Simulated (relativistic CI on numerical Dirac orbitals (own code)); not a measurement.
Line list: Electric-dipole lines, Fr70+

These numbers are calculated, not measured: Dirac-Coulomb-Breit CI, KLI orbitals optimised for each configuration, model QED (radiative potential, 1s self-energy scaled to tabulated hydrogen-like ionisation energies), unscaled Slater integrals (own radial code, finite nucleus).

Configuration list (outside the closed core [Ne]): 3s2 3p5, 3s2 3p4 3d, 3s 3p6, 3s 3p5 3d, 3s 3p4 3d2, 3p6 3d, 3s2 3p3 3d 4p, 3s2 3p4 4s, 3s 3p4 3d 4s, 3p6 4s, 3s2 3p4 4p, 3p6 4p, 3s2 3p4 4d, 3s2 3p4 4f, 3s 3p5 4s, 3p5 3d 4p, 3s 3p5 4p, 3s 3p5 4d, 3s 3p5 4f, 3s2 3p4 5s, 3s2 3p4 5p, 3s2 3p3 4s 4p, 3s2 3p4 5d, 3s2 3p4 5f, 3s2 3p4 5g, 3s 3p4 4s2, 3s 3p5 5s, 3s 3p5 5p, 3s2 3p3 3d2, 3s2 3p2 3d3, 3s 3p3 3d3, 3s2 3p2 3d2 4s, 3s2 3p2 3d2 4p, 3s2 3p2 3d2 4d, 3p5 3d2, 3p4 3d3, 3p4 3d2 4s, 3p4 3d2 4p, 3p4 3d2 4d, 3s2 3p3 3d 4s, 3s 3p3 3d2 4s, 3s2 3p2 3d 4s2, 3s2 3p2 3d 4s 4p, 3s2 3p2 3d 4s 4d, 3p5 3d 4s, 3p4 3d 4s2, 3p4 3d 4s 4p, 3p4 3d 4s 4d, 3s2 3p3 4s2, 3s 3p3 3d 4s2, 3s2 3p2 4s2 4p, 3s2 3p2 4s2 4d, 3s2 3p3 4p2, 3s2 3p2 3d 4p2, 3s 3p3 3d 4p2, 3s2 3p2 4s 4p2, 3s2 3p2 4p3, 3s2 3p2 4p2 4d. Double excitations out of closed p, d and f shells are left out; levels of such configurations are missing from the list, as are those of other unlisted configurations, and high levels can miss mixing partners. These lack a partner that the ground configuration has and come out too high: 3s2 3p4 4f, 3s 3p5 4p, 3s 3p5 4d, 3s 3p5 4f, 3s2 3p4 5s.

| λ vac (Å) | Lower | Upper | A (s⁻¹) | log gf | S velocity/length |
| --- | --- | --- | --- | --- | --- |
| 10.861 | 3s2 3p3 3d2 2H°_11/2 [25] | 3s2 3p2 3d3 2G_9/2 [275] | 2.10e+13 | 0.57 | 0.88 |
| 10.891 | 3s2 3p4 3d 2F_7/2 [5] | 3s2 3p3 3d2 2D°_5/2 [93] | 2.26e+13 | 0.38 | 0.95 |
| 10.923 | 3s2 3p4 3d 4F_9/2 [8] | 3s2 3p3 3d2 4D°_7/2 [142] | 2.14e+13 | 0.49 | 0.94 |
| 10.935 | 3s2 3p4 3d 4D_5/2 [3] | 3s2 3p3 3d2 4D°_3/2 [92] | 1.85e+13 | 0.12 | 0.97 |
| 10.951 | 3s2 3p4 3d 2D_3/2 [6] | 3s2 3p3 3d2 2D°_3/2 [95] | 2.29e+13 | 0.22 | 1.01 |
| 10.993 | 3s2 3p3 3d2 2H°_11/2 [25] | 3s2 3p2 3d3 2H_11/2 [266] | 2.29e+13 | 0.70 | 0.96 |
| 11.011 | 3s2 3p4 3d 4D_5/2 [3] | 3s2 3p3 3d2 2D°_5/2 [89] | 1.00e+13 | 0.04 | 0.97 |
| 11.020 | 3s2 3p4 3d 2F_7/2 [5] | 3s2 3p3 3d2 2F°_7/2 [90] | 1.85e+13 | 0.43 | 1.00 |
| 11.025 | 3s2 3p5 2P°_3/2 [1] | 3s2 3p4 3d 2P_1/2 [56] | 2.59e+13 | -0.02 | 1.00 |
| 11.037 | 3s2 3p4 3d 2D_5/2 [12] | 3s2 3p3 3d2 2F°_7/2 [154] | 1.31e+13 | 0.28 | 1.01 |
| 11.109 | 3s2 3p4 3d 2D_5/2 [10] | 3s2 3p3 3d2 2F°_5/2 [147] | 1.49e+13 | 0.22 | 1.01 |
| 11.113 | 3s2 3p4 3d 2D_5/2 [10] | 3s2 3p3 3d2 2F°_7/2 [146] | 1.16e+13 | 0.24 | 1.01 |
| 11.145 | 3s2 3p5 2P°_3/2 [1] | 3s2 3p4 3d 2P_3/2 [52] | 1.12e+13 | -0.08 | 1.01 |
| 11.168 | 3s2 3p4 3d 4F_9/2 [8] | 3s2 3p3 3d2 4G°_11/2 [126] | 9.76e+12 | 0.34 | 1.03 |
| 11.174 | 3s2 3p4 3d 4F_9/2 [8] | 3s2 3p3 3d2 2G°_9/2 [125] | 8.51e+12 | 0.20 | 1.01 |
| 11.181 | 3s2 3p4 3d 2F_7/2 [7] | 3s2 3p3 3d2 4F°_9/2 [123] | 8.66e+12 | 0.21 | 1.03 |
| 11.190 | 3s2 3p5 2P°_3/2 [1] | 3s2 3p4 3d 2D_5/2 [50] | 1.10e+13 | 0.09 | 1.03 |
| 11.194 | 3s2 3p3 3d2 2G°_7/2 [16] | 3s2 3p2 3d3 2G_7/2 [174] | 1.61e+13 | 0.38 | 0.98 |
| 24.046 | 3s2 3p4 3d 2F_7/2 [5] | 3s2 3p3 3d2 2G°_9/2 [30] | 1.40e+12 | 0.09 | 1.05 |
| 24.181 | 3s2 3p5 2P°_3/2 [1] | 3s2 3p4 3d 2D_5/2 [12] | 1.56e+12 | -0.09 | 1.05 |

Terms are leading LS components. Brackets give the number of a level in order of energy, since labels repeat. The list gives strong lines, with weight on those to low levels, among the lowest 400 of 10102 levels, so that lines to higher ones, which can be the strongest, are missing. Levels whose partners in the same complex of configurations lie outside the list can be far off, and so can their lines. Rates are taken at the computed energies, electric ones in the length gauge. A velocity-to-length ratio far from 1 marks an uncertain rate.

At this charge energies of transitions that change n are usually good to better than 1 %, and those within a shell (Δn = 0) to a few per cent.

LS names give the leading component of a level, which can be under half, so a name can repeat, a term be missing and a line seem to break the LS rules.

Time and hardware: the run behind this took 11 s (wall time) on one thread of AMD EPYC 7B13 (Zen 3). The host was shared with other jobs.
